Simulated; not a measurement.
Reactions of H5NOSiSn, SMILES `[NH2][Sn][O][SiH3]`.

Gas-phase electronic energies from the program, PBE0-D4/def2-TZVP geometries. CBS: MP2 limit from def2 TZ/QZ plus the TZ coupled-cluster correction, frozen cores. This one scheme is used for every species. Functionals use def2-TZVPP. def2 core potentials past Kr. For Ga, Ge, Sb, Sc, Sn outer-core shells are correlated without core-valence functions, which leaves a few kJ/mol of doubt a bond. Scalar relativity is left out up to krypton. One conformer a species, not always the lowest.

```
                                                                                    reaction  CCSD(T)/CBS(def2) (kJ/mol)
         `[NH2][Sn][O][SiH3]` + `[F][SbH][SiH3]` → `[F][Sb]([SiH3])[SiH3]` + `[NH2][Sn][OH]`                          74
      `[NH2][Sn][O][SiH3]` + `C=[N][GaH][CH3]` → `[CH3][GaH]/[N]=C\[SiH3]` + `[NH2][Sn][OH]`                         120
                                           `[NH2][Sn][O][SiH3]` → `[NH2][Sn][OH]` + `[SiH2]`                           ?
                                    `[NH2][Sn][O][SiH3]` + CH₃SH → `C[S][Sn][O][SiH3]` + NH₃                           ?
                                     `[NH2][Sn][O][SiH3]` + H–F → `[NH2][Sn][F]` + `O[SiH3]`                         -16
                                    `[NH2][Sn][O][SiH3]` + H₂O → `[NH2][Sn][OH]` + `O[SiH3]`                          29
           `[NH2][Sn][O][SiH3]` + `[OH][GeH2][SH]` → `[SiH3][O][GeH2][SH]` + `[NH2][Sn][OH]`                           ?
`[NH2][Sn][O][SiH3]` + `O[Si](F)(Cl)O[SiH3]` → `F[Si](Cl)(O[SiH3])O[SiH3]` + `[NH2][Sn][OH]`                           3
         `[NH2][Sn][O][SiH3]` + `[F][Sc]([F])[F]` → `[NH2][Sn][F]` + `[F][Sc]([F])[O][SiH3]`                          -1
                                  `[NH2][Sn][O][SiH3]` + CH₃SH → `C[S][Sn][NH2]` + `O[SiH3]`                          -4
```

(1) Fill in the missing values. (An estimate is asked.)

Largest T1 diagnostic: 0.017, for `[F][Sc]([F])[F]`.

Results:

(1) The calculation gave: `[NH2][Sn][O][SiH3]` → `[NH2][Sn][OH]` + `[SiH2]`: +346.6 kJ/mol; `[NH2][Sn][O][SiH3]` + CH₃SH → `C[S][Sn][O][SiH3]` + NH₃: -56.2 kJ/mol; `[NH2][Sn][O][SiH3]` + `[OH][GeH2][SH]` → `[SiH3][O][GeH2][SH]` + `[NH2][Sn][OH]`: +9.9 kJ/mol.

Wall-clock times of runs on species here (2 to 13 atoms): PBE0-D4/def2-TZVPP single point (21 runs), 0.15 to 11 s each on 2 to 4 threads, plus one NVIDIA H100 GPU for 4 of the runs; CCSD(T)/def2-TZVPP single point (21 runs), 0.25 s to 3.5 min each on 2 to 4 threads, plus one NVIDIA H100 GPU for 5 of the runs; PBE0-D4/def2-TZVP relaxation (21 runs), 0.76 s to 4.3 min each on 2 to 4 threads, plus one NVIDIA H100 GPU for 4 of the runs; PBE0-D4/def2-TZVP vibrational analysis (15 runs), 0.8 s to 6 min each on 2 to 4 threads. They ran on various AMD EPYC, Arm Neoverse and Intel Xeon processors (where recorded). Some hosts and some GPUs were shared with other jobs. The program was a development build.
